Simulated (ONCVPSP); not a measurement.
**Which change was made? (At, ONCV)**

| Quantity | Value |
| --- | --- |
| Element | At (Z = 85) |
| Generator | ONCVPSP 4.0.1 |
| Type | optimised norm-conserving Vanderbilt (ONCV) |
| Functional | LDA (Perdew-Zunger) |
| Relativity | fully relativistic |
| Frozen core | [Xe] 4f14 |
| Valence charge | 17 |
| Reference configuration | 5d10 6s2 6p4 (charge +1) |
| Partial waves | 6s: rc 1.60 bohr, ncon 4, nbas 8, qcut 3.1 1/bohr, 2 projectors, debl 0.8 Ha; 6p: rc 2.20 bohr, ncon 5, nbas 9, qcut 3.3 1/bohr, 3 projectors, debl 3.4 Ha; 5d: rc 1.30 bohr, ncon 3, nbas 8, qcut 12.2 1/bohr, 2 projectors, debl 2.1 Ha |
| Local potential | polynomial inside 1.15 bohr (lpopt 4, dvloc0 0 Ha) |
| Core correction | Teter function, fcfact 5.75, rcfact 1.5 |

Open shells are filled in proportion to 2j + 1.

In the s channel the program set the typed energies aside and used -1.030, 0.250 Ha.

Cutoffs, loose and tight: the cutoffs (Ha) at which the residual kinetic energy of the hardest occupied pseudo-wave falls to 1 and 0.1 mHa per electron. They do not see the model core or the augmentation charge, which bear on the density cutoff. Test errors are all-electron minus pseudo excitation energies from the reference, over the configurations 5d10 6s2 6p5; 5d10 6s2 6p3; 5d10 6s2 6p2; 5d10 6s2 6p4.5; variants that change the core or the reference have their own tests.

The base gives: outcome: generated, projector energies reset by the program; cutoff, loose: 30 Ha; cutoff, tight: 51 Ha; bound ghosts: s; GHOST(+) flags above zero: p3/2, p1/2; largest test error (meV): +1.1.

Question: After one change the result is: outcome: generated, projector energies reset by the program; cutoff, loose: 30 Ha; cutoff, tight: 51 Ha; bound ghosts: s; GHOST(+) flags above zero: p3/2, p1/2; largest test error (meV): +8.6. Which change was it?
A. core correction Teter function, fcfact 5.75, rcfact 2.02
B. core correction Teter function, fcfact 5.75, rcfact 0.92
C. core correction Teter function, fcfact 5.75, rcfact 1.66

Answer: B. The others give: core correction Teter function, fcfact 5.75, rcfact 1.66 → outcome: generated, projector energies reset by the program; cutoff, loose: 30 Ha; cutoff, tight: 51 Ha; bound ghosts: s; GHOST(+) flags above zero: p3/2, p1/2; largest test error (meV): -15 | core correction Teter function, fcfact 5.75, rcfact 2.02 → outcome: generated, projector energies reset by the program; cutoff, loose: 30 Ha; cutoff, tight: 51 Ha; bound ghosts: s; GHOST(+) flags above zero: p3/2, p1/2; largest test error (meV): -128.

Time and hardware: 3 timed runs behind this took 6.3 s of wall time each, on one thread (processor not recorded).
